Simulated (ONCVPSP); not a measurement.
# How hard is this nobelium (No) ONCV potential?

- Element: nobelium (No)
- Generator: ONCVPSP 4.0.1
- Type: optimised norm-conserving Vanderbilt (ONCV)
- Functional: PBEsol
- Relativity: scalar-relativistic
- Frozen core: [Xe] 4f14 5d10 6s2
- Valence charge: 22
- Reference configuration: 5f13 6p6 6d1 7s2
- Partial waves: 7s: rc 2.70 bohr, ncon 4, nbas 7, qcut 2.1 1/bohr, 2 projectors, debl 1.6 Ha; 6p: rc 1.90 bohr, ncon 4, nbas 8, qcut 5.8 1/bohr, 2 projectors, debl 0.8 Ha; 6d: rc 4.00 bohr, ncon 3, nbas 8, qcut 3.1 1/bohr, 2 projectors, debl 1.6 Ha; 5f: rc 1.15 bohr, ncon 5, nbas 10, qcut 17.8 1/bohr, 1 projector
- Local potential: polynomial inside 0.75 bohr (lpopt 5, dvloc0 1 Ha)
- Core correction: Teter function, fcfact 2, rcfact 1.6

In the p channel the program set the typed energies aside and used -1.076, 0.250 Ha.

Q: For each optimised wave give the share of its norm inside rc, the residual kinetic energy above qcut (Ha) and the cutoffs (Ha) for errors of 10, 1, 0.1 and 0.01 mHa per electron.

A:

| wave | norm inside rc | residual KE | 10 mHa | 1 mHa | 0.1 mHa | 0.01 mHa |
| --- | --- | --- | --- | --- | --- | --- |
| 7s | 0.271 | 2.7e-03 | 1.6 | 3.0 | 10.9 | 14.2 |
| s projector 2 | 0.144 | 1.4e-01 | 5.0 | 12.7 | 22.8 | 28.0 |
| 6p | 0.791 | 1.1e-04 | 6.1 | 13.5 | 17.7 | 53.9 |
| p projector 2 | 0.090 | 8.1e-05 | 5.1 | 12.8 | 16.7 | 33.6 |
| 6d | 0.744 | 2.9e-05 | 2.9 | 3.7 | 4.4 | 10.2 |
| d projector 2 | 0.257 | 3.2e-03 | 4.2 | 8.2 | 22.8 | 46.3 |
| 5f | 0.696 | 1.3e-08 | 79.2 | 96.2 | 110.8 | 123.0 |

The occupied waves need 96 Ha and 111 Ha for 1 and 0.1 mHa. Note: ghosts flagged at negative energy: s at -877.9 eV, s at -232.9 eV, p at -412.4 eV, d at -223.6 eV; GHOST(+) flagged for s at 57.5 eV, d at 147.9 eV. A true bound ghost makes a file unfit for plane-wave use. 1 of 4 tests not solved or not reliable.

The ONCVPSP run behind this took 7.9 s (wall time) on one thread (processor not recorded).
